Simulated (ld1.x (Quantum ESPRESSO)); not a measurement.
**Logarithmic derivatives: lanthanum (La), TM**

lanthanum (La), norm-conserving Troullier–Martins (Kleinman–Bylander form), made with ld1.x (Quantum ESPRESSO) 7.5 (PBE, fully relativistic). Core [Kr] 4d10, reference 4f0 5s2 5p6 5d1 6s2 6p0. Waves: 5p (bound): rc 3.05 bohr; 5d (bound): rc 2.45 bohr; 4f (bound, empty): rc 1.75 bohr; 5s (bound): rc 1.70 bohr. Local part: the s channel. Core correction: Bessel-smoothed model core inside 1.35 bohr.

Open shells are filled in proportion to 2j + 1 (rel_dist='average').

Occupied shells without a wave of their own: 6s. They enter only through the test configuration that unscreens the potential, and ld1.x also counts them in the model core charge.

The phase is arctan(r·u′/u) with u = r·R(r), unwrapped; energies in Ry, scanned from -5 to 5 Ry. A pole is an energy at which the radial function vanishes at the test radius. The pseudo phase is shifted by a multiple of π to meet the all-electron one at the reference energy, and phase errors are pseudo minus all-electron; the curves can meet again beyond the range given. Levels narrower than the energy grid can be missing from the lists of poles.

**Question.** For each channel, where are the poles, and over which energies does the pseudopotential scatter like the atom?

**Answer.**

```json
{"channel": "s", "radius (bohr)": "3.28", "reference energy (Ry)": "-2.86", "poles, all-electron": "-2.81, 2.05", "poles, pseudo": "-2.81, 1.91", "unbroken range about the reference energy with phases within 0.05 rad": "below -0.2", "phase error 1 Ry above the reference energy (rad)": "-0.000"}
{"channel": "p1/2", "radius (bohr)": "3.28", "reference energy (Ry)": "-1.77", "poles, all-electron": "-1.66, 2.93", "poles, pseudo": "-1.66, 2.94", "unbroken range about the reference energy with phases within 0.05 rad": "below 0.4", "phase error 1 Ry above the reference energy (rad)": "-0.002"}
{"channel": "p3/2", "radius (bohr)": "3.28", "reference energy (Ry)": "-1.59", "poles, all-electron": "-1.44, 3.17", "poles, pseudo": "-1.44, 2.91", "unbroken range about the reference energy with phases within 0.05 rad": "below 0.3", "phase error 1 Ry above the reference energy (rad)": "-0.004"}
{"channel": "d3/2", "radius (bohr)": "3.28", "reference energy (Ry)": "-0.24", "poles, all-electron": "0.36, 4.94", "poles, pseudo": "0.36, 4.77", "unbroken range about the reference energy with phases within 0.05 rad": "below 2.0", "phase error 1 Ry above the reference energy (rad)": "-0.002"}
{"channel": "d5/2", "radius (bohr)": "3.28", "reference energy (Ry)": "-0.22", "poles, all-electron": "0.40", "poles, pseudo": "0.39, 4.81", "unbroken range about the reference energy with phases within 0.05 rad": "below 2.0", "phase error 1 Ry above the reference energy (rad)": "-0.002"}
{"channel": "f5/2", "radius (bohr)": "3.28", "reference energy (Ry)": "-0.33", "poles, all-electron": "-0.29, 2.70", "poles, pseudo": "-0.29, 2.89", "unbroken range about the reference energy with phases within 0.05 rad": "below 0.9", "phase error 1 Ry above the reference energy (rad)": "+0.017"}
{"channel": "f7/2", "radius (bohr)": "3.28", "reference energy (Ry)": "-0.31", "poles, all-electron": "-0.27, 2.71", "poles, pseudo": "-0.27, 2.90", "unbroken range about the reference energy with phases within 0.05 rad": "below 0.9", "phase error 1 Ry above the reference energy (rad)": "+0.017"}
```

A Bessel basis up to 400 Ry misses an occupied level by 0.25 Ry, so cutoffs and ghosts were not judged. ld1.x takes every shell without a wave as core, so the model core holds the 6s electrons as well and exchange and correlation see them twice. This cancels in the reference configuration, but the file is broken for other ones, and its errors say nothing about a proper core correction.

Phases in the d3/2 channel:

| E (Ry) | all-electron | pseudo |
| --- | --- | --- |
| -5.00 | 1.431 | 1.431 |
| -4.48 | 1.422 | 1.422 |
| -3.96 | 1.412 | 1.412 |
| -3.44 | 1.399 | 1.399 |
| -2.92 | 1.382 | 1.382 |
| -2.40 | 1.359 | 1.359 |
| -1.88 | 1.324 | 1.323 |
| -1.36 | 1.259 | 1.259 |
| -0.84 | 1.087 | 1.087 |
| -0.32 | -0.343 | -0.343 |
| 0.20 | -1.498 | -1.498 |
| 0.72 | -1.679 | -1.681 |
| 1.24 | -1.808 | -1.814 |
| 1.76 | -2.036 | -2.059 |
| 2.28 | -2.960 | -3.118 |
| 2.80 | -4.218 | -4.273 |
| 3.32 | -4.500 | -4.523 |
| 3.84 | -4.606 | -4.621 |
| 4.36 | -4.666 | -4.678 |
| 4.88 | -4.708 | -4.721 |

Run time: the run behind this took 2.5 s of wall time on one thread (processor not recorded).
